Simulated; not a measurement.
One change: `C[SiH](S)C=O` becomes `C[SiH](S)N[SiH3]`.

PBE0-D4/def2-TZVP geometries, multiplicity 1. Each molecule was computed in one conformer, which needn't be the lowest.

```
                                        property  `C[SiH](S)C=O`
               HOMO energy (PBE/def2-TZVPP) / eV           -5.48
size of the dipole moment (B3LYP/def2-TZVPP) / D            1.27
            HOMO–LUMO gap (PBE0/def2-TZVPP) / eV            5.23
           LUMO energy (ωB97M-V/def2-TZVPP) / eV            0.56
               LUMO energy (PBE/def2-TZVPP) / eV           -2.79
           HOMO energy (ωB97M-V/def2-TZVPP) / eV           -9.17
```

Task: What does the change do to each property? (Best estimate.)

Result: The calculation gave: 
```json
{"property": "HOMO energy (PBE/def2-TZVPP) / eV", "`C[SiH](S)N[SiH3]`": "-6.01", "shift": "-0.53"}
{"property": "size of the dipole moment (B3LYP/def2-TZVPP) / D", "`C[SiH](S)N[SiH3]`": "1.07", "shift": "-0.20"}
{"property": "HOMO–LUMO gap (PBE0/def2-TZVPP) / eV", "`C[SiH](S)N[SiH3]`": "7.45", "shift": "2.22"}
{"property": "LUMO energy (ωB97M-V/def2-TZVPP) / eV", "`C[SiH](S)N[SiH3]`": "1.76", "shift": "1.20"}
{"property": "LUMO energy (PBE/def2-TZVPP) / eV", "`C[SiH](S)N[SiH3]`": "-0.63", "shift": "2.16"}
{"property": "HOMO energy (ωB97M-V/def2-TZVPP) / eV", "`C[SiH](S)N[SiH3]`": "-9.47", "shift": "-0.30"}
```

With PBE0 the HOMO falls by 0.34 eV and the LUMO rises by 1.88 eV, so the gap widens by about 2.22 eV. PBE moves the HOMO by -0.53 eV and ωB97M-V by -0.30 eV. Dipoles are sizes alone; their direction can turn.

B3LYP here is the variant with VWN-RPA as its local correlation; programs differ in this.

Positive LUMOs are unbound, so they and the gaps depend on the basis.

Wall-clock times of runs on species here (11 to 14 atoms): PBE0-D4/def2-TZVPP single point (2 runs), 2.6 to 3.6 s each on 2 to 4 threads, plus one NVIDIA H100 GPU for one of the runs; wB97M-V/def2-TZVPP single point (2 runs), 6 to 14 s each on 2 to 4 threads, plus one NVIDIA H100 GPU for one of the runs; PBE0-D4/def2-TZVP relaxation (2 runs), 64 to 82 s each on 2 to 4 threads, plus one NVIDIA H100 GPU for one of the runs. They ran on AMD EPYC 7R13 or Arm Neoverse V1. The hosts and some GPUs were shared, so the times are rough. The program was a development build.
